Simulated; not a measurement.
CHGeNO, SMILES `[C-]#[N+][Ge][OH]` (excited triplet) (charge 0, multiplicity 3). This triplet is an excited state, 2.82 eV above the relaxed singlet at the level frozen-core CCSD(T)/cc-pVTZ.

Cartesian coordinates (Å):
SMILES: [OH][Ge][N+]#[C-]
```xyz
5

C      2.5214     0.0065    -0.4050
N      1.3757     0.2573    -0.2908
Ge    -0.3571     0.8659    -0.1088
O     -1.6053    -0.4266    -0.2790
H     -1.9347    -0.7032     0.5872
```
Charge 0, spin multiplicity 3.

**Question.** Give the natural occupations of the active orbitals, the CASSCF energy and the corrected energy for the program with frozen-core SC-NEVPT2@CASSCF(6e,6o)/cc-pVTZ // B3LYP-D3(BJ)/def2-TZVP.

**Answer.** 
| Quantity | Value |
|---|---|
| natural occupations | 1.95, 1.95, 1.00, 1.00, 0.05, 0.05 |
| CASSCF energy | -2243.2294 Ha |
| corrected energy | -2243.8598 Ha |
